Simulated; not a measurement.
Reactions of `[AlH2][NH][SiH2][GeH3]`.

Program: an electronic-structure code. Geometries: PBE0-D4/def2-TZVP. ΔE: electronic, gas phase. CBS: MP2 limit from def2 TZ/QZ plus the TZ coupled-cluster correction, frozen cores. This one scheme is used for every species. For Br, Ge outer-core shells are correlated without core-valence functions, which leaves a few kJ/mol of doubt a bond. Scalar relativity is left out up to krypton. Each species was taken in one conformer, which may not be the lowest.

```
                                                                                reaction  HF/CBS(def2) (kcal/mol)
                                `[AlH2][NH][SiH2][GeH3]` → `[AlH2][NH][SiH3]` + `[GeH2]`                     34.2
                       `[AlH2][NH][SiH2][GeH3]` + SiH₄ → `[AlH2][NH][SiH2][SiH3]` + GeH₄                      3.9
                            `[AlH2][NH][SiH2][GeH3]` + HBr → `[AlH2][NH][SiH2]Br` + GeH₄                    -27.3
`[AlH2][NH][SiH2][GeH3]` + `[SiH3]N[SiH3]` → `[AlH2][N]([SiH3])[SiH3]` + `N[SiH2][GeH3]`                      2.5
   `[AlH2][NH][SiH2][GeH3]` + `C=C(C)[SiH3]` → `C[SiH2][GeH3]` + `C=C([SiH3])[NH][AlH2]`                     19.0
```

Q: Give the CCSD(T)/CBS values in the same order. (Best estimate.)

A: the program gave: 44.1, 4.4, -22.9, 0.5, 15.7 kcal/mol.

Largest T1 diagnostic: 0.013, for `C=C([SiH3])[NH][AlH2]`.

Wall-clock times of runs on species here (2 to 13 atoms): PBE0-D4/def2-TZVP relaxation (14 runs), 2 to 63 s each; PBE0-D4/def2-TZVP vibrational analysis (12 runs), 3 s to 3.2 min each. They ran on 2 to 4 threads of various AMD EPYC, Arm Neoverse and Intel Xeon processors (where recorded). Some hosts were shared, and the program was a development build.
